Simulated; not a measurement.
Lv, configuration [Rn] 5f14 6d10 7s2 7p4 (a chosen configuration; the ground configuration is not known).

All-electron calculation, Dirac Kohn-Sham, LDA (Slater exchange, VWN5 correlation), spin-unpolarised, spherical densities, point nucleus; open shells fill j = l - 1/2 first. Program: a radial shooting solver on a logarithmic mesh with Libxc functionals.

Energy parts (Ry):
total: -104977.3871
kinetic: 162988.5387
electron-nucleus: -303235.7097
Hartree: 36741.0439
exchange-correlation: -1471.2600

Orbitals (lengths in bohr, moments of r in powers of bohr; r(90%) holds 90 % of the orbital's charge):
orbital	occ.	eigenvalue (Ry)	<r^2>	<r>	<r^4>	r(90%)
1s1/2	2	-15686.02	0.0001207	0.009012	4.751e-08	0.0174
2s1/2	2	-3249.196	0.001707	0.03705	5.542e-06	0.0604
2p1/2	2	-3147.017	0.001088	0.02854	2.868e-06	0.0507
2p3/2	4	-2159.602	0.002244	0.04282	9.994e-06	0.0699
3s1/2	2	-877.3080	0.01146	0.09923	0.0002039	0.148
3p1/2	2	-833.0189	0.01001	0.09173	0.0001649	0.141
3p3/2	4	-592.3841	0.01605	0.1172	0.0004044	0.176
3d3/2	4	-532.9739	0.01169	0.09968	0.0002410	0.155
3d5/2	6	-494.3300	0.01318	0.1064	0.0002991	0.164
4s1/2	2	-255.4776	0.05169	0.2134	0.003832	0.307
4p1/2	2	-234.7292	0.05019	0.2093	0.003701	0.305
4p3/2	4	-165.3049	0.07425	0.2555	0.007955	0.368
4d3/2	4	-136.1809	0.06997	0.2464	0.007423	0.364
4d5/2	6	-125.5806	0.07658	0.2582	0.008838	0.380
4f5/2	6	-87.44249	0.06471	0.2370	0.007013	0.360
4f7/2	8	-84.28602	0.06757	0.2424	0.007602	0.367
5s1/2	2	-69.16518	0.1972	0.4195	0.05393	0.591
5p1/2	2	-59.94978	0.2044	0.4261	0.05875	0.604
5p3/2	4	-39.45612	0.2977	0.5149	0.1243	0.728
5d3/2	4	-26.98517	0.3302	0.5399	0.1585	0.777
5d5/2	6	-24.20365	0.3615	0.5651	0.1899	0.812
5f5/2	6	-9.31067	0.4664	0.6352	0.3505	0.948
5f7/2	8	-8.68381	0.4885	0.6501	0.3854	0.971
6s1/2	2	-14.02398	0.7824	0.8384	0.8491	1.17
6p1/2	2	-10.58405	0.8817	0.8884	1.098	1.25
6p3/2	4	-5.89944	1.374	1.109	2.705	1.57
6d3/2	4	-2.05853	2.121	1.365	7.115	2.00
6d5/2	6	-1.64928	2.439	1.461	9.591	2.16
7s1/2	2	-1.52701	4.333	1.965	28.04	2.83
7p1/2	2	-0.73485	6.378	2.365	65.63	3.50
7p3/2	2	-0.27798	13.68	3.439	321.5	5.21

The highest occupied level is 7p3/2 at -3.782 eV. Summed over all electrons, <r^2> = 95.33 bohr^2, which gives a Langevin (diamagnetic) susceptibility term of -75.5 x 10^-6 cm^3/mol. The density falls to 0.001 e/bohr^3 at r = 4.84 bohr.

The calculation behind this took 0.25 s (wall time) on one thread (processor not recorded).
